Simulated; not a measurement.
Values are calculated unless marked as measured or tabulated.
The manganese ion Mn+, 24 electrons, occupied as [Ar] 3d4 4s2 (not the ground configuration).

Level of theory: non-relativistic Kohn-Sham, r2SCAN, spin-polarised, spherical densities, point nucleus; open shells are filled with parallel spins first; meta-GGA in the generalised Kohn-Sham scheme (a radial shooting solver on a logarithmic mesh with Libxc functionals).

Energy parts (eV):
part                      energy
total                 -31304.122
kinetic                31279.746
electron-nucleus      -74046.285
Hartree                12862.830
exchange-correlation   -1400.413

Orbitals (lengths in bohr, moments of r in powers of bohr; r(max) is where P^2 peaks; r(90%) holds 90 % of the orbital's charge):
orbital  occ.  eigenvalue (eV)     <r^2>   r(max)  r(90%)
1s down     1        -6411.313  0.005087  0.04054   0.110
1s up       1        -6411.291  0.005087  0.04054   0.110
2s up       1        -757.6837   0.09397   0.2350   0.437
2s down     1        -755.1255   0.09349   0.2348   0.436
2p up       3        -649.9820   0.07587   0.1897   0.407
2p down     3        -648.0578   0.07537   0.1895   0.405
3s up       1        -104.1046    0.8341   0.7397    1.27
3s down     1         -98.1804    0.8430   0.7415    1.28
3p up       3         -72.7113    0.9360   0.7508    1.37
3p down     3         -66.8110    0.9539   0.7537    1.38
3d up       4         -22.6552     1.444   0.7416    1.80
3d down     0         -17.0963     1.717   0.7552    1.98
4s up       1         -14.0219     7.852    2.274    3.88
4s down     1         -12.9858     8.892    2.403    4.13
4p up       0          -8.3321     10.69    2.665    4.53
4p down     0          -7.9794     12.74    2.887    4.96

The highest occupied level is 4s down at -12.986 eV. The configuration is held as typed, so some empty levels lie below it. Spin moment in Bohr magnetons: 4. The spin density at the nucleus is 0.551 e/bohr^3 (1s 0.043, 2s -2.057, 3s 1.213, 4s 1.351), a Fermi contact field of 28.9 T. Summed over all electrons, <r^2> = 30.52 bohr^2, which gives a Langevin (diamagnetic) susceptibility term of -24.2 x 10^-6 cm^3/mol. The electron density at the nucleus is 1.057e+04 e/bohr^3. Virial ratio -V/T = 2.00078.

The run behind this needed 0.16 s of wall time on one thread (processor not recorded).
